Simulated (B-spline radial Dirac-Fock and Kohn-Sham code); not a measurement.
# X-ray lines that fill the 2p3/2 vacancy in Bh⁷⁺

System: Bh⁷⁺ in the configuration [Rn] 5f14 (predicted ground configuration).

Input file task.json (cfg lists n, l and occupation; rrms is the nuclear radius in fm):

```json
{"items": [{
  "Z": 107,
  "q": 7,
  "cfg": [[1, 0, 2], [2, 0, 2], [2, 1, 6], [3, 0, 2], [3, 1, 6], [3, 2, 10], [4, 0, 2], [4, 1, 6], [4, 2, 10], [4, 3, 14], [5, 0, 2], [5, 1, 6], [5, 2, 10], [5, 3, 14], [6, 0, 2], [6, 1, 6]],
  "A": 270,
  "rrms": 5.9733,
  "do": ["binding", "quiet", "decay"],
  "holes": ["K", "L1", "L2", "L3", "M1", "M2", "M3", "M4", "M5", "N1", "N2", "N3", "N4", "N5", "N6", "N7"]
}]}
```

Command: `python xray_run.py task.json out`

Method: one-electron (LDA, Dirac) transition rates at Dirac-Fock energies. Computed with a radial atomic solver.

```
 line  multipole  energy (eV)  rate (s⁻¹)  share (%)
   Lℓ         E1      15442.7    6.16e+14       5.62
L3-M2         E2      15926.7    8.31e+12     0.0759
L3-M3         E2      17922.2    7.92e+12     0.0723
  Lα2         E1      18657.3    8.08e+14       7.37
  Lα1         E1      19014.2    7.08e+15       64.6
  Lβ6         E1      21913.5    1.60e+14       1.46
L3-N3         E2      22705.5    2.29e+12     0.0209
 Lβ15         E1      23061.4    1.72e+14       1.57
  Lβ2         E1      23156.5    1.61e+15       14.7
L3-N6         E2      23625.5    3.79e+12     0.0346
L3-N7         E2      23652.2    2.05e+13      0.187
  Lβ7         E1      23819.9    4.59e+13      0.418
L3-O4         E1      24220.0    3.95e+13      0.361
  Lβ5         E1      24242.4    3.72e+14       3.39
L3-P1         E1      24352.2    1.06e+13     0.0963
L3-O7         E2      24418.9    3.94e+12     0.0359
```

The listed lines hold 100.0 % of the radiative rate. The radiative width is 7.21 eV in the length form and 7.33 eV in the velocity form; the two differ because the transition energies are not eigenvalue differences of the potential that gave the orbitals.
